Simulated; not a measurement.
Reactions of CH4ClFSn, SMILES `[CH3][SnH]([F])[Cl]`.

Program: an electronic-structure code. Geometries: PBE0-D4/def2-TZVP. ΔE: electronic, gas phase. CCSD(T)/CBS adds triple-zeta CCSD(T) − MP2 to the extrapolated MP2 energy (def2 sets, frozen cores). This one scheme is used for every species. DFT in def2-TZVPP. B3LYP here is the variant with VWN-RPA as its local correlation; programs differ in this. Elements past krypton have def2 core potentials. For Se, Sn outer-core shells are correlated without core-valence functions, which leaves a few kJ/mol of doubt a bond. Scalar relativity is left out up to krypton. Each species was taken in one conformer, which may not be the lowest.

| reaction | ωB97M-V (kJ/mol) | CCSD/CBS(def2) (kJ/mol) | r2SCAN-D4 (kJ/mol) | B3LYP-D4 (kJ/mol) |
| --- | --- | --- | --- | --- |
| `[CH3][SnH]([F])[Cl]` + `CNC=[Se]` → `C[NH][SnH]([F])[Cl]` + `CC=[Se]` | 73 | 61 | 80 | 75 |
| `[CH3][SnH]([F])[Cl]` + H₂O → `[CH3][SnH]([OH])[Cl]` + H–F | 37 | 34 | 39 | 38 |
| `[CH3][SnH]([F])[Cl]` → `[CH3][Sn][Cl]` + H–F | 87 | 83 | 93 | 69 |
| `[CH3][SnH]([F])[Cl]` + `N[SiH](N)N` → `[NH2][SnH]([F])[Cl]` + `C[SiH](N)N` | 58 | 61 | 57 | 58 |
| `[CH3][SnH]([F])[Cl]` + `CBNC[SiH3]` → `[CH3][SnH]([SiH3])[Cl]` + `CBNCF` | 74 | 76 | 73 | 71 |
| `[CH3][SnH]([F])[Cl]` + acetylene → `C#[C][SnH]([CH3])[Cl]` + H–F | 49 | 43 | 56 | 54 |
| `[CH3][SnH]([F])[Cl]` + `CSB(F)F` → `C[S][SnH]([CH3])[F]` + `FB(F)Cl` | 25 | 24 | 27 | 25 |
| `[CH3][SnH]([F])[Cl]` + `C=CC(=C)C` → `C=[CH][SnH]([CH3])[F]` + `C=C(C)Cl` | 155 | 158 | 164 | 161 |
| `[CH3][SnH]([F])[Cl]` + `NC1BN1` → `[CH3][SnH]([NH2])[Cl]` + `FC1BN1` | 62 | 65 | 66 | 65 |
| `[CH3][SnH]([F])[Cl]` + SiH₄ → `[CH3][SnH]([SiH3])[Cl]` + H–F | 41 | 34 | 42 | 40 |

(1) Give the CCSD(T)/CBS values in the same order. (An estimate is asked.)

Largest T1 diagnostic: 0.016, for `CNC=[Se]`.

Results:

(1) The program gave: 61, 33, 85, 60, 78, 40, 23, 156, 65, 33 kJ/mol.

Wall-clock times of runs on species here (2 to 15 atoms): PBE0-D4/def2-TZVPP single point (26 runs), 0.15 to 6.5 s each on 2 to 4 threads, plus one NVIDIA H100 GPU for one of the runs; PBE0-D4/def2-TZVP vibrational analysis (22 runs), 0.8 s to 5 min each on 2 to 4 threads, plus one NVIDIA H100 GPU for 2 of the runs. They ran on various AMD EPYC, Arm Neoverse and Intel Xeon processors (where recorded). Some hosts and some GPUs were shared with other jobs. The program was a development build.
